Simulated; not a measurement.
Results of a calculation; reference values are marked as such.
Q: The astatine ion At2+, 83 electrons, occupied as [Hg] 6p3. Level of theory: scalar-relativistic Kohn-Sham, PBE, spin-unpolarised, spherical densities, point nucleus (a radial shooting solver on a logarithmic mesh with Libxc functionals). Some entries of the table are withheld. Estimate them.

orbital,occ.,eigenvalue (hartree),<r> (bohr),<r^2> (bohr^2)
1s,2,(1),0.01528,0.0003248
2s,2,-639.9094,(2),0.004905
2p,6,-544.1391,0.05883,0.004237
3s,2,-156.6654,0.1659,0.03148
3p,6,-129.5055,0.1685,0.03294
3d,10,-103.1277,0.1528,0.02731
4s,2,-37.44053,0.3632,0.1488
4p,6,(3),0.3884,0.1713
4d,10,-18.66617,0.4064,0.1903
4f,14,-7.85448,0.4177,0.2071
5s,2,-7.55881,0.7884,0.6954
5p,6,-4.99671,0.8947,0.9003
5d,10,-2.15546,1.118,1.431
6s,2,-1.36853,1.884,3.973
6p,3,-0.84792,2.355,6.236

A: 
(1) 1s eigenvalue (hartree): -3526.621
(2) 2s <r> (bohr): 0.06428
(3) 4p eigenvalue (hartree): -28.54929

The run behind this took 0.17 s of wall time on one thread (processor not recorded).
